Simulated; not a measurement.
N4+, configuration [He] 2s1. Method: scalar-relativistic Kohn-Sham, XLYP, spin-polarised, spherical densities, finite nucleus; open shells are filled with parallel spins first; Fermi nuclear charge, rms radius 2.5582 fm; computed with a radial shooting solver on a logarithmic mesh with Libxc functionals.

Local quantities along the radius. ELF = 1/(1 + alpha^2) is the electron localisation function; alpha = (tau - tau_W)/tau_unif compares the Pauli kinetic energy density with that of the uniform gas (summed over spins). tau is taken from the large components.

```
   r/bohr * ELF (the largest magnitude, 1, reaches the edge; | marks zero)
 0.008923 |                                                      *
  0.01116 |                                                      *
  0.01385 |                                                      *
  0.01733 |                                                      *
  0.02151 |                                                      *
  0.02691 |                                                      *
   0.0334 |                                                      *
  0.04179 |                                                      *
  0.05186 |                                                      *
  0.06489 |                                                      *
  0.08053 |                                                      *
   0.1007 |                                                      *
    0.125 |                                                      *
   0.1552 |                                                      *
   0.1942 |                                                      *
    0.241 |                                                      *
   0.3015 |                                                   *
   0.3741 |                          *
   0.4681 |   *
   0.5809 |     *
   0.7268 |                                       *
    0.902 |                                                     *
    1.128 |                                                      *
    1.401 |                                                      *
    1.752 |                                                      *
    2.175 |                                                      *
    2.699 |                                                      *
    3.377 |                                                      *
```

On this mesh the ELF has minima near r = 0.52 bohr, which separate the shells.

The calculation behind this took 0.26 s on one thread of Arm Neoverse N1. The host was shared with other jobs.
